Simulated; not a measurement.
Reactions of CH4ClFSi (`C[SiH](F)Cl`).

Program: an electronic-structure code. Geometries: PBE0-D4/def2-TZVP. ΔE: electronic, gas phase. CCSD(T)/CBS is the MP2 limit (def2-TZVPP, def2-QZVPP) plus CCSD(T) − MP2 in def2-TZVPP, frozen cores. This one scheme is used for every species. DFT in def2-TZVPP. For Ge outer-core shells are correlated without core-valence functions, which leaves a few kJ/mol of doubt a bond. Scalar relativity is left out up to krypton. One conformer a species, not always the lowest. Close contacts that the SMILES don't draw, and that count in the energies: S···B 2.11 Å in `BCS[SiH](F)Cl`.

```csv
reaction,ωB97X-V (kcal/mol)
`C[SiH](F)Cl` + `[NH2][AlH2]` → `C[SiH](Cl)[NH][AlH2]` + H–F,18.8
`C[SiH](F)Cl` + `C[O][GeH2][Cl]` → `F[SiH](Cl)[GeH2][Cl]` + dimethyl ether,27.9
`C[SiH](F)Cl` + `N=C=O` → `O=C=N[SiH](F)Cl` + CH₄,-22.3
`C[SiH](F)Cl` + `BB[O][AlH2]` → `C[Si](F)(Cl)[O][AlH2]` + `BB`,-5.6
`C[SiH](F)Cl` + `CC(N)=S` → `CC(=S)[SiH](F)Cl` + CH₃NH₂,29.1
`C[SiH](F)Cl` + `BCS` → `BCS[SiH](F)Cl` + CH₄,-18.4
`C[SiH](F)Cl` + `C[SiH3]` → `F[SiH](Cl)C[SiH3]` + CH₄,-1.8
`C[SiH](F)Cl` + `N[SiH](O)O` → `C[SiH](F)N[SiH](O)O` + HCl,6.9
`C[SiH](F)Cl` + `[OH][GeH3]` → `F[SiH](Cl)[O][GeH3]` + CH₄,-31.5
`C[SiH](F)Cl` + `N[SiH2]F` → `C[SiH](F)N[SiH2]F` + HCl,8.3
```

Q: Give the CCSD(T)/CBS values in the same order. (Best estimate.)

A: the program gave: 17.1, 29.1, -22.8, -5.9, 26.4, -20.5, -2.2, 6.6, -32.1, 7.5 kcal/mol.

Largest T1 diagnostic: 0.018, for `N=C=O`.

Wall-clock times of runs on species here (2 to 15 atoms): PBE0-D4/def2-TZVPP single point (27 runs), 0.15 to 14 s each on 2 to 4 threads, plus one NVIDIA H100 GPU for 2 of the runs; PBE0-D4/def2-TZVP vibrational analysis (23 runs), 1.2 s to 8 min each on 2 to 4 threads, plus one NVIDIA H100 GPU for one of the runs. They ran on various AMD EPYC, Arm Neoverse and Intel Xeon processors (where recorded). Some hosts and some GPUs were shared, and the program was a development build.
